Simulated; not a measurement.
ClH₃O₃Si (`O[Si](O)(O)Cl`). Total charge 0; spin multiplicity 1.

```tsv
atom	x (Å)	y (Å)	z (Å)
O1	-0.263	-1.204	1.037
Si2	-0.007	-0.009	-0.026
O3	-0.911	1.275	0.373
O4	1.559	0.404	-0.011
Cl5	-0.527	-0.651	-1.912
H6	-1.135	-1.601	1.071
H7	-0.916	2.027	-0.222
H8	2.200	-0.242	-0.309
```

(1) List the harmonic frequencies (cm⁻¹, unscaled) at PBE0-D4/def2-TZVP. (Best estimate.)

(2) Is this a minimum?

(3) Give the ideal-gas thermochemistry at 298.15 K and 1 bar (rigid rotor, harmonic oscillator; point group C3, symmetry number 3).

(4) And at 400, 500, 600, 800 and 1000 K?

(5) Rotational constants (cm⁻¹)?

## Answers

(1) The calculation gave: 132, 133, 268, 268, 277, 338, 338, 345, 539, 819, 819, 842, 845, 1018, 1018, 3928, 3929, 3930.

(2) Yes, all 18 modes are real.

(3) Zero-point energy 118.3 kJ/mol; H(298) − E = 139.8 kJ/mol; entropy 337.6 J/(mol·K), of which translation 168.0, rotation 103.9, vibration 65.7; G(298) − E = 39.1 kJ/mol.

(4) 
```
T (K)  H − E (kJ/mol)  S (J/mol/K)  G − E (kJ/mol)
  400           151.7        371.8             2.9
  500           164.5        400.4           -35.7
  600           178.1        425.3           -77.0
  800           206.9        466.6          -166.4
 1000           237.0        500.1          -263.1
```

(5) 0.1327, 0.08068, 0.08067.

Wall times of runs on this molecule (8 atoms): PBE0-D4/def2-TZVP relaxation, 17 s; PBE0-D4/def2-TZVP vibrational analysis, 70 s. They ran on 4 threads of AMD EPYC 7R13. The hosts were shared, so the times are rough. The program was a development build.
